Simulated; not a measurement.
Species: [Ta(NH2)(CH3)4] (charge 0, multiplicity 1).

Q: Give a relaxed geometry from r2SCAN-D4/def2-SVP.

A: This is not unique; one that fits is the end point of this relaxation, one of several conformers.
Z-matrix (Å, degrees):
```
Ta
N 1 1.9824
H 2 1.0206 1 125.51
H 2 1.0206 3 108.99 1 -180.00
C 1 2.1750 2 114.71 3 -0.46
H 5 1.1033 1 112.69 2 180.00
H 5 1.1048 6 107.82 1 -121.52
H 5 1.1048 6 107.81 7 -116.98
C 1 2.1750 2 114.70 3 179.54
H 9 1.1033 1 112.68 2 -180.00
H 9 1.1048 10 107.82 1 -121.52
H 9 1.1048 10 107.81 11 -116.98
C 1 2.2055 2 110.40 3 89.54
H 13 1.1038 1 114.34 2 -179.85
H 13 1.1059 14 107.55 1 122.70
H 13 1.1060 14 107.53 15 114.75
C 1 2.2055 2 110.40 3 -90.47
H 17 1.1038 1 114.34 2 -179.84
H 17 1.1059 18 107.55 1 122.70
H 17 1.1060 18 107.53 19 114.75
```
